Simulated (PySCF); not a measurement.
Br2Ge, charge -1, doublet, at a GFN2-xTB geometry (a state made from the parent by changing its charge; the spin is typed, not shown lowest) (in this run its highest filled SCF level lies above zero, so its values depend strongly on the basis, on diffuse functions most of all). Base run: B3LYP/3-21G run with PySCF.

Input for PySCF:
```python
from pyscf import gto, scf, dft

mol = gto.Mole()
mol.atom = '''
    Ge    0.01772041    0.00659318    1.06702307
    Br    1.10832851   -1.68300099   -0.49594218
    Br   -1.12453002    1.67697294   -0.47962177
'''
mol.basis = '3-21g'
mol.charge = -1
mol.spin = 1
mol.verbose = 4
mol.build()

mf = dft.UKS(mol)
mf.xc = 'b3lyp'
mf.kernel()
```

Each row names what was changed in the base input (with any setting that the change needs).

```csv
change,ΔE vs base (kcal/mol),<S^2>,SCF cycles
base,0.000,0.751,8
charge = -2; multiplicity = 1,120.7,0.000,7
charge = -1; multiplicity = 6,224.8,8.752,11
charge = -1; multiplicity = 6; reference = restricted open-shell,225.2,8.750,10
charge = 1; multiplicity = 2,260.5,0.760,11
charge = 0; multiplicity = 1,36.28,0.000,8
reference = restricted open-shell,0.133,0.750,8
charge = 0; multiplicity = 3,91.2,2.005,11
charge = -1; multiplicity = 4,98.2,3.752,8
charge = 0; multiplicity = 3; reference = restricted open-shell,91.7,2.000,10
```

Open shells are given as the SCF converged; they aren't shown to be the lowest states, and a large step between rows can be another state.

All states are at the same geometry, so the differences are vertical. Another spin state of an ion may lie lower. Anions depend strongly on diffuse functions, and one that lies above the neutral species isn't bound at this level. A row whose <S^2> is well above S(S+1) is a mixture of spin states.
